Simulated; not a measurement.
All-electron atom: Cm II in [Rn] 5f7 7s2 (the NIST ground configuration). Calculated with a radial shooting solver on a logarithmic mesh with Libxc functionals: scalar-relativistic Kohn-Sham, LB94 model potential, spin-polarised, spherical densities, finite nucleus; open shells are filled with parallel spins first (spin-orbit coupling, left out, can overturn this in heavy ions); Fermi nuclear charge, rms radius 5.8153 fm.

Radial electron density D(r) = 4 pi r^2 rho(r):

r (bohr)  D(r) (e/bohr)   spin D(r)
0.002163          66.67  -0.0000323
0.002979          89.72  -0.0000425
0.004069          113.1  -0.0000529
0.005559          132.3  -0.0000639
0.007656          140.9  -0.0000826
0.01046           135.5   -0.000132
0.0144            124.4   -0.000278
0.01968           128.6   -0.000638
0.02688           159.3    -0.00140
0.03702           190.1    -0.00238
0.05058           177.1     0.00133
0.06965           151.6      0.0424
0.09515           175.6       0.232
0.13              174.7       0.766
0.179             120.4        1.57
0.2446            131.1        1.65
0.3368            113.8       0.399
0.4601            56.17       0.331
0.6286            44.64        3.63
0.8657            31.04        6.73
1.183             17.29        5.66
1.629             9.211        2.65
2.225             3.507       0.751
3.04              1.279       0.124
4.186            0.4597    -0.00887
5.719           0.08096    -0.00877
7.875          0.003720   -0.000753

D(r) has 4 maxima, at r = 0.00784, 0.0398, 0.112, 0.274 bohr, and minima at 0.0161, 0.0702, 0.195 bohr, inside which lie 1.83, 10.80, 30.19 electrons.

Timing: the run behind this took 0.33 s on one thread (processor not recorded).
